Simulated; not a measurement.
All-electron atom: Po30+ in [Kr] 4d10 4f8 (the NIST ground configuration).

All-electron calculation, Dirac Kohn-Sham, BLYP, spin-unpolarised, spherical densities, finite nucleus; open shells fill j = l - 1/2 first; Fermi nuclear charge, rms radius 5.5628 fm. Program: a radial shooting solver on a logarithmic mesh with Libxc functionals.

Energy parts (Ry):
part                        energy
total                  -43601.3685
kinetic                 51295.5438
electron-nucleus      -106692.5487
Hartree                 12533.1526
exchange-correlation     -737.5162

Orbitals (lengths in bohr, moments of r in powers of bohr; r(90%) holds 90 % of the orbital's charge):
| orbital | occ. | eigenvalue (Ry) | r(90%) | <1/r> |
|---|---|---|---|---|
| 1s1/2 | 2 | -6912.314 | 0.0285 | 105.1 |
| 2s1/2 | 2 | -1306.528 | 0.102 | 26.12 |
| 2p1/2 | 2 | -1259.465 | 0.0887 | 26.09 |
| 2p3/2 | 4 | -1078.834 | 0.101 | 20.53 |
| 3s1/2 | 2 | -371.7237 | 0.247 | 9.592 |
| 3p1/2 | 2 | -350.3496 | 0.239 | 9.506 |
| 3p3/2 | 4 | -309.5605 | 0.261 | 8.052 |
| 3d3/2 | 4 | -274.5013 | 0.235 | 7.948 |
| 3d5/2 | 6 | -265.8775 | 0.242 | 7.630 |
| 4s1/2 | 2 | -137.6172 | 0.513 | 4.218 |
| 4p1/2 | 2 | -128.1984 | 0.517 | 4.123 |
| 4p3/2 | 4 | -117.1906 | 0.558 | 3.632 |
| 4d3/2 | 4 | -101.8563 | 0.564 | 3.476 |
| 4d5/2 | 6 | -99.69057 | 0.576 | 3.370 |
| 4f5/2 | 6 | -80.08216 | 0.568 | 3.140 |
| 4f7/2 | 2 | -79.50962 | 0.573 | 3.102 |

The highest occupied level is 4f7/2 at -1081.8 eV. The density falls to 0.001 e/bohr^3 at r = 1.18 bohr.

The run behind this took 0.1 s of wall time on one thread (processor not recorded).
